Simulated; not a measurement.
One change: `NBNC=O` becomes `O=CN[SiH2]O`.

PBE0-D4/def2-TZVP geometries, multiplicity 1. Each molecule was computed in one conformer, which needn't be the lowest.

```tsv
property	`NBNC=O`
HOMO–LUMO gap (PBE/def2-TZVPP) / eV	4.62
HOMO energy (PBE/def2-TZVPP) / eV	-5.84
HOMO–LUMO gap (PBE0/def2-TZVPP) / eV	7.34
LUMO energy (PBE/def2-TZVPP) / eV	-1.22
LUMO energy (B3LYP/def2-TZVPP) / eV	-0.41
size of the dipole moment (B3LYP/def2-TZVPP) / D	4.97
```

Problem. Give the same properties after the change, and the shifts. (Estimate.)

Solution. The calculation gave: 
| property | `O=CN[SiH2]O` | shift |
| --- | --- | --- |
| HOMO–LUMO gap (PBE/def2-TZVPP) / eV | 5.04 | 0.42 |
| HOMO energy (PBE/def2-TZVPP) / eV | -6.38 | -0.54 |
| HOMO–LUMO gap (PBE0/def2-TZVPP) / eV | 7.73 | 0.39 |
| LUMO energy (PBE/def2-TZVPP) / eV | -1.34 | -0.12 |
| LUMO energy (B3LYP/def2-TZVPP) / eV | -0.55 | -0.14 |
| size of the dipole moment (B3LYP/def2-TZVPP) / D | 3.00 | -1.97 |

With PBE0 the HOMO falls by 0.52 eV and the LUMO falls by 0.12 eV, so the gap widens by about 0.40 eV. PBE moves the HOMO by -0.54 eV and ωB97M-V by -0.50 eV. Dipoles are sizes alone; their direction can turn.

B3LYP here is the variant with VWN-RPA as its local correlation; programs differ in this.

Positive LUMOs are unbound, so they and the gaps depend on the basis.

Wall-clock times of runs on species here (10 atoms): PBE0-D4/def2-TZVPP single point (2 runs), 3.7 to 5.5 s each on 2 to 4 threads; PBE0-D4/def2-TZVP vibrational analysis, 4.6 min on 2 threads. The processor was Arm Neoverse N1. The hosts were shared, so the times are rough. The program was a development build.
